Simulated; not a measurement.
The numbers below are computed, except where a source is named.
Polarisability of neutral calcium, [Ar] 4s2, at imaginary frequency. Code: a radial shooting solver on a logarithmic mesh with Libxc functionals. Model: scalar-relativistic Kohn-Sham, LB94 model potential, spin-unpolarised, spherical densities, finite nucleus; Fermi nuclear charge, rms radius 3.4776 fm. Response by self-consistent Sternheimer equations with the Hartree and adiabatic LDA kernel, the relativistic mass of each level held fixed and spin-orbit coupling left out.

w (hartree),alpha1(iw) (bohr^3)
0.00266,120.9
0.0143,119.5
0.0360,112.2
0.0697,93.82
0.118,66.62
0.186,41.05
0.280,23.54
0.413,13.40
0.605,7.820
0.892,4.655
1.35,2.686
2.12,1.387
3.59,0.5928
6.94,0.1947
17.5,0.04128

Static values: alpha1 = 121.0 bohr^3 (17.92 angstrom^3; uncoupled 218.1). C6 = 1473, triple-dipole C9 = 130500 atomic units. One-pole (London) frequency 4 C6 / (3 alpha1^2) = 0.134 hartree, against 0.241 for minus the highest occupied eigenvalue. Recommended static value: 160.8 bohr^3 (Schwerdtfeger and Nagle, 2023 table).

The run behind this took 3.3 s (wall time) on one thread (processor not recorded).
